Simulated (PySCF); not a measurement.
Radial density of U(81+) (uranium, charge +81)

UHF, [Ne] 3s1, 2S determinant. All numbers are calculated (PySCF 2.14, the non-relativistic Hamiltonian (point nucleus), in an uncontracted even-tempered set (16 s from 30 bohr⁻², ratio 2.5; 10 p from 38 bohr⁻², ratio 2.5; 4 d from 140 bohr⁻², ratio 2.7; 4 f from 210 bohr⁻², ratio 2.7)).

```
r (bohr)  4πr²ρ (e/bohr)  4πr²(ρα − ρβ)
0.000242          0.3919         0.0056
0.000408           1.076         0.0153
0.000686           2.891         0.0411
 0.00115           7.506         0.1066
 0.00194           18.37         0.2592
 0.00326           40.76         0.5643
 0.00549           76.73         0.9997
 0.00923           110.6         1.1590
  0.0155           110.0         0.3965
  0.0261           98.97         0.3626
  0.0439           134.0         3.1205
  0.0739           86.62         0.2465
   0.124           16.25         6.7537
   0.209           4.187         4.1261
   0.352         0.07792         0.0779
```

A non-relativistic calculation at this Z misses sizeable relativistic shifts. Spin-orbit coupling, which splits the p, d and f shells strongly at this Z, is absent.
